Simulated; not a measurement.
Question: Method: Dirac Kohn-Sham, LDA (Slater exchange, Perdew-Wang correlation), spin-unpolarised, spherical densities, finite nucleus; Fermi nuclear charge, rms radius of each element as measured or else 0.836 A^(1/3) + 0.57 fm; computed with a radial shooting solver on a logarithmic mesh with Libxc functionals. Each species is in its NIST ground configuration. Rank Fr, Li, Cs, Rb, K by mean radius of the outermost orbital (bohr), largest first.

Answer: Cs 5.54, Fr 5.40, Rb 5.12, K 4.90, Li 3.93.

Cost: 10 timed runs behind this took 0.02 to 0.17 s of wall time each (median 0.08 s), on one thread (processor not recorded).
